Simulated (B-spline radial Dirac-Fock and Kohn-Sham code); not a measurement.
## Magnetic form factor of the 5f shell of Es

System: the Es atom, [Rn] 5f10 6d1 7s2 (not the ground configuration).

These are calculated numbers from a radial atomic solver; the model is Dirac-Fock orbitals of the configuration average with a finite nucleus. ⟨j_K⟩ is the integral of the 5f radial density with the spherical Bessel function j_K(4πsr), s = sin θ/λ.

| s (Å⁻¹) | ⟨j0⟩ | ⟨j2⟩ | ⟨j4⟩ | ⟨j6⟩ |
| --- | --- | --- | --- | --- |
| 0 | 1.0000 | 0.0000 | 0.0000 | 0.0000 |
| 0.05 | 0.9738 | 0.0104 | 0.0001 | 0.0000 |
| 0.1 | 0.9000 | 0.0389 | 0.0008 | 0.0000 |
| 0.15 | 0.7916 | 0.0783 | 0.0035 | 0.0001 |
| 0.2 | 0.6645 | 0.1205 | 0.0094 | 0.0006 |
| 0.25 | 0.5334 | 0.1583 | 0.0186 | 0.0018 |
| 0.3 | 0.4094 | 0.1875 | 0.0306 | 0.0039 |
| 0.35 | 0.2997 | 0.2060 | 0.0443 | 0.0072 |
| 0.4 | 0.2075 | 0.2138 | 0.0585 | 0.0117 |
| 0.45 | 0.1337 | 0.2121 | 0.0721 | 0.0171 |
| 0.5 | 0.0772 | 0.2028 | 0.0841 | 0.0232 |
| 0.6 | 0.0080 | 0.1693 | 0.1011 | 0.0364 |
| 0.7 | -0.0191 | 0.1274 | 0.1078 | 0.0487 |
| 0.8 | -0.0217 | 0.0870 | 0.1053 | 0.0584 |
| 0.9 | -0.0126 | 0.0533 | 0.0959 | 0.0645 |
| 1 | -0.0001 | 0.0281 | 0.0824 | 0.0670 |
| 1.1 | 0.0113 | 0.0112 | 0.0672 | 0.0662 |
| 1.2 | 0.0198 | 0.0012 | 0.0522 | 0.0626 |
| 1.4 | 0.0268 | -0.0045 | 0.0268 | 0.0505 |
| 1.6 | 0.0241 | -0.0006 | 0.0102 | 0.0361 |

Radial moments of the shell: ⟨r²⟩ = 1.448, ⟨r⁴⟩ = 4.399, ⟨r⁶⟩ = 27.43 in powers of bohr.
